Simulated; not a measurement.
Reactions of CH₄BFTe, SMILES `C[Te]BF`.

Calculated with an electronic-structure code (gas phase, PBE0-D4/def2-TZVP geometries, no zero-point term in ΔE). CBS: MP2 limit from def2 TZ/QZ plus the TZ coupled-cluster correction, frozen cores. This one scheme is used for every species. Functionals use def2-TZVPP. Elements past krypton have def2 core potentials. For Ge, Te outer-core shells are correlated without core-valence functions, which leaves a few kJ/mol of doubt a bond. Scalar relativity is left out up to krypton. One conformer a species, not always the lowest.

```
                                                 reaction  PBE0-D4 (eV)  ωB97X-V (eV)
                    `C[Te]BF` + `C=N` → `C[Te]C=N` + `BF`          0.83          0.80
              `C[Te]BF` + silanol → `C[Te][SiH2]O` + `BF`          0.00         -0.02
                `C[Te]BF` + `CC=N` → `C[Te]C(C)=N` + `BF`          0.81          0.78
       `C[Te]BF` + `[CH3][ZnH]` → `[CH3][Zn][Te]C` + `BF`         -0.55         -0.58
                  `C[Te]BF` + GeH₄ → `C[Te][GeH3]` + `BF`         -0.01         -0.04
`C[Te]BF` + `C=C1C[SiH2]1` → `B[Te]C` + `F/C=C1/C[SiH2]1`          1.85          1.86
```

Problem. Give the CCSD(T)/CBS values in the same order. (Best estimate.)

Solution. The calculation gave: 0.81, -0.01, 0.74, -0.65, -0.04, 1.93 eV.

Largest T1 diagnostic: 0.015, for `B[Te]C`.

Wall times of runs on species here (4 to 12 atoms): PBE0-D4/def2-TZVPP single point (15 runs), 0.3 to 19 s each; CCSD(T)/def2-TZVPP single point (13 runs), 0.8 s to 16 min each. They ran on 2 to 4 threads of various AMD EPYC, Arm Neoverse and Intel Xeon processors (where recorded). Some hosts were shared, so the times are rough. The program was a development build.
